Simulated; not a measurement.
PBE against B3LYP (VWN5) for F2H2Si3, multiplicity 1. Each level is taken at its own relaxed geometries (where no basis is named, def2-TZVP; DFT functionals carry a dispersion term only where D3 is named).

The structure compared is the lowest at B3LYP (VWN5) among those that both levels reach and that pass the checks made (modes over 15 cm⁻¹, clear bonding, no singlet with degenerate open orbitals and, where defined, T1 under 0.022 for singlets or 0.03 for open shells and <S²> within 0.1 of the pure value). Its geometry at B3LYP (VWN5):

```xyz
7

F     -2.0746    -0.3358     1.2257
F     -2.0591    -0.3259    -1.2542
Si     1.0684    -0.9177     0.0030
Si     0.7285     1.2054     0.0093
Si    -1.0668    -0.1708    -0.0074
H      2.0690    -2.0212     0.0050
H      1.3346     2.5661     0.0186
```
Charge 0, spin multiplicity 1.

```
quantity                                                                   PBE  B3LYP (VWN5)  PBE − B3LYP (VWN5)
-----------------------------------------------------------------------  -----  ------------  ------------------
F[Si]1=[SiH][Si@H]1F (C1) above F[Si]1(F)[SiH]=[SiH]1 (C2v) (kcal/mol)     5.0           5.6                -0.6
F[Si]1=[Si](F)[SiH2]1 (C2) above F[Si]1(F)[SiH]=[SiH]1 (C2v) (kcal/mol)   11.6          13.0                -1.4
mean F–Si bond (Å)                                                       1.614         1.601              +0.013
mean Si–H bond (Å)                                                       1.506         1.490              +0.017
shortest Si–Si bond (Å)                                                  2.164         2.150              +0.014
longest Si–Si bond (Å)                                                   2.269         2.262              +0.007
highest mode (cm⁻¹)                                                       2093          2171                 -78
harmonic zero-point energy (kcal/mol)                                    14.18         14.70               -0.52
```

Energy differences are electronic, without zero-point terms. The ab initio and DFT runs are restricted. Only some starts were tried; other isomers or loose complexes may lie lower. Modes are matched by rank, not by symmetry. 

B3LYP (VWN5) is itself an approximate functional, so these are differences between two approximations. Differences are taken before rounding.
Bonds are judged by distance (1.2 times the sum of covalent radii, 1.32 for bridging hydrogen, 1.5 where pieces are held stiffly; atoms across a flat four-ring of two O, N, S or halogen bridges, and doubly bridged s-block atoms, are not joined).
